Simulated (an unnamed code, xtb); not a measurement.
One start relaxed at several levels (xtb for GFN2-xTB, else the unnamed code in def2-TZVP; the unnamed code runs restricted): C2H8F2Si2 (intended: SMILES C[Si](C)(F)[SiH2]F), positions of Si2 and C3 exchanged.

```xyz
14

C     -1.3085    -0.5555     1.1692
Si     1.4904    -1.0418     0.0626
C     -0.2110    -0.3831    -0.3305
F     -0.8702    -1.2542    -1.6147
Si    -0.0586     1.7719    -0.8918
F      0.9365     1.9296    -2.2438
H     -2.3188    -0.1616     0.9348
H     -1.3844    -1.6258     1.4504
H     -0.8741     0.0190     2.0130
H      2.1421    -0.9369    -0.8290
H      1.9232    -0.4668     0.9068
H      1.4164    -2.1124     0.3432
H     -1.3986     2.2912    -1.2021
H      0.5154     2.5262     0.2321
```
Charge 0, spin multiplicity 1.

Bonds are judged by distance (1.2 times the sum of covalent radii, 1.32 for bridging hydrogen, 1.5 where pieces are held stiffly; atoms across a flat four-ring of two O, N, S or halogen bridges, and doubly bridged s-block atoms, are not joined).

```
level     first stationary point  lowering from it (kcal/mol)          final structure  point group  C–C bonds (Å)  C–F bonds (Å)  C–Si bonds (Å)  lowest mode (cm⁻¹)  rough cost (core-s, shared machine)
--------  ----------------------  ---------------------------  -----------------------  -----------  -------------  -------------  --------------  ------------------  -----------------------------------
GFN2-xTB                 minimum                          0.0  C[C@](F)([SiH3])[SiH2]F           C1          1.524          1.423  1.916 to 1.929                  43                                    -
PBE                      minimum                          0.0  C[C@](F)([SiH3])[SiH2]F           C1          1.527          1.445  1.901 to 1.918                  53                                 1000
PBE0                     minimum                          0.0  C[C@](F)([SiH3])[SiH2]F           C1          1.520          1.420  1.889 to 1.906                  54                                 2000
```

GFN2-xTB: Another start of this set ends 36.2 kcal/mol lower at this level (the intended structure, SMILES C[Si](C)(F)[SiH2]F; C1).
PBE: Another start of this set ends 67.0 kcal/mol lower at this level (the intended structure, SMILES C[Si](C)(F)[SiH2]F; C1).
PBE0: Another start of this set ends 68.5 kcal/mol lower at this level (the intended structure, SMILES C[Si](C)(F)[SiH2]F; C1).
